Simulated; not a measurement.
Polarisabilities and homonuclear dispersion coefficients (atomic units). Method: scalar-relativistic Kohn-Sham, LDA (Slater exchange, VWN5 correlation), spin-polarised, spherical densities, finite nucleus; open shells are filled with parallel spins first (spin-orbit coupling, left out, can overturn this in heavy ions); Fermi nuclear charge, rms radius of each element as measured or else 0.836 A^(1/3) + 0.57 fm; computed with a radial shooting solver on a logarithmic mesh with Libxc functionals. Response by self-consistent Sternheimer equations with the Hartree and adiabatic LDA kernel, the relativistic mass of each level held fixed and spin-orbit coupling left out. For heavy and open-shell atoms this level of theory can miss by tens of per cent. "Uncoupled" leaves out the induced potential. Quadrupole and octupole values are given only where no p, d or f shell is open.

species,configuration,alpha1 (bohr^3),"alpha1, uncoupled",C6,recommended alpha1
Nd2+,[Xe] 4f4,12.91,31.24,66.40,-
Rf,[Rn] 5f14 6d2 7s2,101.2,203.6,1222,112 +/- 10
Pm,[Xe] 4f5 6s2,181.3,359.3,2938,200 +/- 20
V3+,[Ar] 3d2,2.304,3.092,5.916,-
Es+,[Rn] 5f11 7s1,47.01,78.83,411.1,-
Se2+,[Ar] 3d10 4s2 4p2,9.092,14.45,42.44,-
O,[He] 2s2 2p4,5.995,7.151,18.13,5.3 +/- 0.2

Recommended values: Schwerdtfeger and Nagle, table of static dipole polarisabilities (2023 update), measured or computed.

Cost: 7 timed runs behind this took 0.25 to 2.2 s of wall time each (median 1.2 s), on one thread (processor not recorded).
